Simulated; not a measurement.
Ti14+, configuration [He] 2s2 2p4.

All-electron calculation, scalar-relativistic Kohn-Sham, PW91, spin-polarised, spherical densities, finite nucleus; open shells are filled with parallel spins first; Fermi nuclear charge, rms radius 3.5921 fm. Program: a radial shooting solver on a logarithmic mesh with Libxc functionals.

Energy parts (eV):
part                      energy
total                 -19989.669
kinetic                20188.479
electron-nucleus      -43152.412
Hartree                 3750.811
exchange-correlation    -776.547

Orbitals (lengths in bohr, moments of r in powers of bohr; <r^-3> diverges for s and p1/2):
orbital	occ.	eigenvalue (eV)	<r^-3>	<r^4>	<r>
1s up	1	-5414.031	-	0.0001079	0.06946
1s down	1	-5406.575	-	0.0001073	0.06938
2s up	1	-997.1017	-	0.02128	0.3086
2s down	1	-984.1854	-	0.02180	0.3102
2p up	3	-919.1245	302.1	0.01550	0.2701
2p down	1	-903.9019	298.8	0.01603	0.2720

The highest occupied level is 2p down at -903.90 eV. Spin moment in Bohr magnetons: 2. For comparison, the ionisation energy in NIST's Atomic Spectra Database is 945 eV (semi-empirical). In exact Kohn-Sham theory the highest level is minus the ionisation energy, but local and semilocal functionals leave it too shallow, through self-interaction and a potential that decays too fast; potentials with the right tail come closer. Summed over all electrons, <r^2> = 0.5947 bohr^2, which gives a Langevin (diamagnetic) susceptibility term of -0.471 x 10^-6 cm^3/mol.

The run behind this took 0.09 s of wall time on one thread (processor not recorded).
